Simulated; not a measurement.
Values are calculated unless marked as measured or tabulated.
Species: Fm88+. Configuration: [He] 2s1.5 2p6 3s2 4s0.5 (fractional occupations, a model configuration).

Code: a radial shooting solver on a logarithmic mesh with Libxc functionals. Model: scalar-relativistic Kohn-Sham, MS2 meta-GGA, spin-polarised, spherical densities, finite nucleus; open shells are filled with parallel spins first (spin-orbit coupling, left out, can overturn this in heavy ions); meta-GGA in the generalised Kohn-Sham scheme; Fermi nuclear charge, rms radius 5.89 fm (estimated from 0.836 A^(1/3) + 0.57 fm).

Energy parts (hartree):
total: -22605.0427
kinetic: 29621.6584
electron-nucleus: -53346.4087
Hartree: 1331.2264
exchange-correlation: -211.5189

Orbitals (lengths in bohr, moments of r in powers of bohr; <r^-3> diverges for s and p1/2; r(90%) holds 90 % of the orbital's charge):
| orbital | occ. | eigenvalue (hartree) | r(90%) | <1/r> | <r^4> | <r^-3> |
|---|---|---|---|---|---|---|
| 1s up | 1 | -5595.442 | 0.0224 | 143.9 | 1.233e-07 | - |
| 1s down | 1 | -5594.871 | 0.0224 | 143.9 | 1.233e-07 | - |
| 2s up | 1 | -1347.851 | 0.0778 | 34.43 | 0.00001522 | - |
| 2s down | 0.5 | -1346.696 | 0.0778 | 34.42 | 0.00001524 | - |
| 2p up | 3 | -1149.245 | 0.0773 | 27.30 | 0.00001482 | 70620 |
| 2p down | 3 | -1148.340 | 0.0773 | 27.30 | 0.00001484 | 70630 |
| 3s up | 1 | -547.2665 | 0.177 | 13.54 | 0.0004187 | - |
| 3s down | 1 | -547.1136 | 0.177 | 13.54 | 0.0004185 | - |
| 4s up | 0.5 | -291.7409 | 0.321 | 7.069 | 0.004669 | - |
| 4s down | 0 | -290.7593 | 0.321 | 7.062 | 0.004681 | - |

The highest occupied level is 4s up at -7938.7 eV. The electron density at the nucleus is 1.323e+07 e/bohr^3 (large components only). The density falls to 0.001 e/bohr^3 at r = 0.53 bohr. Spin moment in Bohr magnetons: 1. Summed over all electrons, <r^2> = 0.08403 bohr^2, which gives a Langevin (diamagnetic) susceptibility term of -0.0666 x 10^-6 cm^3/mol. The spin density at the nucleus is 524996 e/bohr^3 (1s 1896, 2s 472512, 3s -10, 4s 50597).

Cost: the calculation behind this took 0.12 s of wall time on one thread of Arm Neoverse N1. The host was shared, so the time is rough.
